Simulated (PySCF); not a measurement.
Isomers of C6H14Si3, mass 170.040 u with the commonest isotopes. The calculation used PBE0/pcSseg-1 in PySCF (dipole) on a GFN2-xTB geometry, gas phase. One conformer each, none proved a minimum here; rigid rotors.

Problem. Order these by radius of gyration √(Σ m r²/M), largest first.
A. `[CH:1]#[C:2][C@H:3]1[SiH2:4][C@@H:5]([SiH2:6][CH2:7][CH3:8])[SiH2:9]1` with Si4–C5–Si6–C7 166°, C5–Si6–C7–C8 55°
B. `[CH2:1]=[CH:2][SiH2:3]/[CH:4]=[C:5](\[CH:6]=[CH2:7])[SiH2:8][SiH3:9]` with C1–C2–Si3–C4 -121°, C2–Si3–C4–C5 177°, C4–C5–C6–C7 -178°, C4–C5–Si8–Si9 -3°
C. `[CH:1]#[C:2][SiH2:3][Si@@H:4]([SiH3:5])[CH:6]1[CH2:7][CH2:8][CH2:9]1` with C2–Si3–Si4–Si5 -45°, Si3–Si4–C6–C7 -72°, Si4–C6–C7–C8 -105°, C6–C7–C8–C9 -12°, C7–C8–C9–C6 12°, Si4–C6–C9–C8 104°
D. `[CH2:1]=[CH:2][SiH2:3][C@@H:4]([SiH3:5])[SiH2:6][C:7]#[C:8][CH3:9]` with C1–C2–Si3–C4 19°, C2–Si3–C4–Si5 65°, Si3–C4–Si6–C7 61°
E. `[CH2:1]=[CH:2][SiH2:3]/[CH:4]=[C:5](/[CH:6]=[CH2:7])[SiH2:8][SiH3:9]` with C1–C2–Si3–C4 118°, C2–Si3–C4–C5 59°, C4–C5–C6–C7 165°, C4–C5–Si8–Si9 -98°
F. `[CH:1]#[C:2][C@@H:3]1[SiH2:4][CH2:5][SiH2:6][C@@H:7]([CH3:8])[SiH2:9]1` with C2–C3–Si4–C5 -66°, C3–Si4–C5–Si6 -55°, Si4–C5–Si6–C7 55°, C5–Si6–C7–C8 180°
G. `[SiH3:1][C:2]1([SiH3:3])[SiH2:4][CH:5]=[C:6]1[CH:7]1[CH2:8][CH2:9]1` with C5–C6–C7–C8 35°

Solution. B (2.867 Å), D (2.770 Å), A (2.593 Å), E (2.563 Å), C (2.445 Å), G (2.301 Å), F (2.272 Å).

Problem. Order these by rotational constant B, smallest first.
A. `[CH:1]#[C:2][C@@H:3]1[SiH2:4][CH2:5][SiH2:6][C@@H:7]([CH3:8])[SiH2:9]1` with C2–C3–Si4–C5 -66°, C3–Si4–C5–Si6 -55°, Si4–C5–Si6–C7 55°, C5–Si6–C7–C8 180°
B. `[CH:1]#[C:2][C@H:3]1[SiH2:4][C@@H:5]([SiH2:6][CH2:7][CH3:8])[SiH2:9]1` with Si4–C5–Si6–C7 166°, C5–Si6–C7–C8 55°
C. `[CH2:1]=[CH:2][SiH2:3]/[CH:4]=[C:5](/[CH:6]=[CH2:7])[SiH2:8][SiH3:9]` with C1–C2–Si3–C4 118°, C2–Si3–C4–C5 59°, C4–C5–C6–C7 165°, C4–C5–Si8–Si9 -98°
D. `[SiH3:1][C:2]1([SiH3:3])[SiH2:4][CH:5]=[C:6]1[CH:7]1[CH2:8][CH2:9]1` with C5–C6–C7–C8 35°
E. `[CH2:1]=[CH:2][SiH2:3][C@@H:4]([SiH3:5])[SiH2:6][C:7]#[C:8][CH3:9]` with C1–C2–Si3–C4 19°, C2–Si3–C4–Si5 65°, Si3–C4–Si6–C7 61°
F. `[CH3:1][SiH2:2][C:3]#[C:4][C@@H:5]1[SiH2:6][CH2:7][Si@@H:8]1[CH3:9]` with C4–C5–Si6–C7 -128°, C5–Si6–C7–Si8 8°, Si6–C7–Si8–C9 105°, C4–C5–Si8–C7 128°

Solution. F (458.3 MHz), B (521.5 MHz), E (534.6 MHz), C (663.8 MHz), D (754.3 MHz), A (873.3 MHz).

Problem. Order these by dipole moment, smallest first.
A. `[CH3:1][SiH2:2][C:3]#[C:4][C@@H:5]1[SiH2:6][CH2:7][Si@@H:8]1[CH3:9]` with C4–C5–Si6–C7 -128°, C5–Si6–C7–Si8 8°, Si6–C7–Si8–C9 105°, C4–C5–Si8–C7 128°
B. `[CH:1]#[C:2][C@@H:3]1[SiH2:4][CH2:5][SiH2:6][C@@H:7]([CH3:8])[SiH2:9]1` with C2–C3–Si4–C5 -66°, C3–Si4–C5–Si6 -55°, Si4–C5–Si6–C7 55°, C5–Si6–C7–C8 180°
C. `[SiH3:1][C:2]1([SiH3:3])[SiH2:4][CH:5]=[C:6]1[CH:7]1[CH2:8][CH2:9]1` with C5–C6–C7–C8 35°
D. `[CH:1]#[C:2][C@H:3]1[SiH2:4][C@@H:5]([SiH2:6][CH2:7][CH3:8])[SiH2:9]1` with Si4–C5–Si6–C7 166°, C5–Si6–C7–C8 55°
E. `[CH2:1]=[CH:2][SiH2:3]/[CH:4]=[C:5](/[CH:6]=[CH2:7])[SiH2:8][SiH3:9]` with C1–C2–Si3–C4 118°, C2–Si3–C4–C5 59°, C4–C5–C6–C7 165°, C4–C5–Si8–Si9 -98°
F. `[CH2:1]=[CH:2][SiH2:3]/[CH:4]=[C:5](\[CH:6]=[CH2:7])[SiH2:8][SiH3:9]` with C1–C2–Si3–C4 -121°, C2–Si3–C4–C5 177°, C4–C5–C6–C7 -178°, C4–C5–Si8–Si9 -3°
G. `[CH2:1]=[CH:2][SiH2:3][C@@H:4]([SiH3:5])[SiH2:6][C:7]#[C:8][CH3:9]` with C1–C2–Si3–C4 19°, C2–Si3–C4–Si5 65°, Si3–C4–Si6–C7 61°

Solution. F (0.33 D), B (0.52 D), E (0.68 D), C (1.16 D), D (1.59 D), G (1.91 D), A (2.21 D).

| SMILES | point group | Ia (u·Å²) | Ib (u·Å²) | Ic (u·Å²) | κ | μa (D) | μb (D) | μc (D) |
| --- | --- | --- | --- | --- | --- | --- | --- | --- |
| C#C[C@@H]1[SiH2]C[SiH2][C@@H](C)[SiH2]1 | C1 | 419.59 | 578.73 | 756.70 | -0.23 | 0.37 | 0.16 | 0.33 |
| [SiH3]C1([SiH3])[SiH2]C=C1C1CC1 | Cs | 417.55 | 670.00 | 712.56 | -0.82 | 1.14 | 0.21 | 0.00 |
| C=C[SiH2][C@@H]([SiH3])[SiH2]C#CC | C1 | 423.52 | 945.33 | 1240.23 | -0.68 | 0.92 | 1.44 | 0.87 |
| C=C[SiH2]/C=C(/C=C)[SiH2][SiH3] | C1 | 442.59 | 761.36 | 1030.37 | -0.47 | 0.17 | 0.17 | 0.63 |
| C#C[C@H]1[SiH2][C@@H]([SiH2]CC)[SiH2]1 | C1 | 273.84 | 969.17 | 1043.91 | -0.95 | 1.20 | 0.14 | 1.04 |
| C#C[SiH2][Si@@H]([SiH3])C1CCC1 | C1 | 430.77 | 761.11 | 841.11 | -0.78 | 0.82 | 0.70 | 0.20 |
| C[SiH2]C#C[C@@H]1[SiH2]C[Si@@H]1C | C1 | 312.81 | 1102.66 | 1220.92 | -0.93 | 1.93 | 0.64 | 0.87 |
| C=C[SiH2]/C=C(\C=C)[SiH2][SiH3] | C1 | 465.13 | 952.44 | 1377.48 | -0.54 | 0.27 | 0.13 | 0.14 |

Timing: 8 timed runs behind this (PBE0/pcSseg-1 NMR shielding; inputs of 23 atoms) took 73 s to 2.2 min of wall time each (median 1.9 min), on one thread of Arm Neoverse N1 or Arm Neoverse V1. The hosts were shared with other jobs.
